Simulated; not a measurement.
The same ligand exchange along the group B, Ga, In.

Gas-phase electronic energies from the program, PBE0-D4/def2-TZVP geometries. CCSD(T)/CBS adds triple-zeta CCSD(T) − MP2 to the extrapolated MP2 energy (def2 sets, frozen cores). This one scheme is used for every species. DFT in def2-TZVPP. B3LYP here is the variant with VWN-RPA as its local correlation; programs differ in this. def2 core potentials past Kr. For Ga, In outer-core shells are correlated without core-valence functions, which leaves a few kJ/mol of doubt a bond. Scalar relativity is left out up to krypton. Each species was taken in one conformer, which may not be the lowest.

| reaction | CCSD(T)/CBS(def2) (eV) |
| --- | --- |
| `COB(OC)OC` + H₂S → `COB(S)OC` + CH₃OH | 0.66 |
| `C[O][Ga]([O]C)[O]C` + H₂S → `C[O][Ga]([SH])[O]C` + CH₃OH | -0.43 |
| `C[O][In]([O]C)[O]C` + H₂S → `C[O][In]([SH])[O]C` + CH₃OH | ? |

Question: Fill in the missing values. (An estimate is asked.)

Answer: Computed: `C[O][In]([O]C)[O]C` + H₂S → `C[O][In]([SH])[O]C` + CH₃OH: -0.77 eV.

Largest T1 diagnostic: 0.017, for `C[O][In]([O]C)[O]C`.

Wall times of runs on species here: PBE0-D4/def2-TZVP vibrational analysis (6 runs), 2.9 s to 3.6 min each. They ran on 2 threads of AMD EPYC 7R13 (where recorded), plus one NVIDIA H100 GPU for 4 of the runs. Some shared hosts and GPUs; development build.
